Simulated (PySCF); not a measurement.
Some computed properties have been withheld. Give your best values.

In(THF)Cl3, C₄H₈Cl₃InO.
SMILES: `[Cl][In]([Cl])([Cl])<-[O]1CCCC1`

```tsv
property	level	value
rotational constants A, B, C	PBE0-D3(BJ)/def2-SVP	0.815, 0.567, 0.509 GHz
dipole moment	wB97X-D/def2-SVPD	?
HOMO energy	wB97X-D/def2-SVPD	?
LUMO energy	wB97X-D/def2-SVPD	?
lowest singlet excitation	TDDFT wB97X-D/def2-SVPD	?
strongest line among the 10 lowest singlet transitions	TDDFT wB97X-D/def2-SVPD	S9 at 7.51 eV (165 nm, f = 0.233)
lowest triplet excitation (Tamm–Dancoff)	TDA wB97X-D/def2-SVPD	?
static isotropic polarisability	wB97X-D/def2-SVPD	122.0 au
13C chemical shifts (computed TMS as zero) by class	GIAO PBE0/pcSseg-1 (def2-TZVP on In)	?
1H chemical shifts (computed TMS as zero) by class	GIAO PBE0/pcSseg-1 (def2-TZVP on In)	?
isotropic shieldings of nuclei other than C and H, by class	GIAO PBE0/pcSseg-1 (def2-TZVP on In)	247 (1 O), 959 (3 Cl) ppm
```

The electronic properties come from PySCF, for the isolated species, density fitting. The structure is a single PBE0-D3(BJ)/def2-SVP conformer in the gas phase; no vibrational or solvent corrections. Atoms past krypton carry effective core potentials; spin–orbit coupling is left out. Atoms bound to In lack the heavy atom's spin–orbit term in their shielding, so their NMR values are less reliable. NMR classes are plain means over equivalent atoms (diastereotopic ones count apart unless rotation or inversion swaps them), as if these changed places fast; in this geometry the members of some classes differ.

(1) The lowest triplet excitation (Tamm–Dancoff)?

(2) What are the 13C chemical shifts (computed TMS as zero) by class?

(3) Give the dipole moment.

(4) Give the HOMO energy.

(5) Give the LUMO energy.

(6) Give the lowest singlet excitation.

(7) Give the 1H chemical shifts (computed TMS as zero) by class.

Answers

(1) 5.33 eV.

(2) 72.2 (2 C), 25.5 (2 C) ppm.

(3) 5.64 D.

(4) -10.70 eV.

(5) -0.51 eV.

(6) 5.65 eV (219 nm, f = 0.000).

(7) 4.07 (4 H), 2.09 (4 H) ppm.

The principal polarisabilities are 111.5, 126.8 and 127.6 au; their mean is the isotropic value. The vertical singlet–triplet gap S1 − T1 is 0.32 eV (TDDFT singlet less Tamm–Dancoff triplet; S1: HOMO→LUMO, weight 0.89; T1: HOMO→LUMO, weight 0.84). The 10 singlets span 5.65 to 8.06 eV, and their oscillator strengths add up to 0.64.

Wall-clock times with 17 atoms in the input: PBE0/pcSseg-1 In:def2-TZVP NMR shielding, 72 s; TDDFT wB97X-D/def2-SVPD, 2.3 min; PBE0-D3(BJ)/def2-SVP geometry optimisation, 4.5 min. They ran on one thread of Arm Neoverse V2. Each time covers all that its run computed. The hosts were shared with other jobs, which can slow a run.
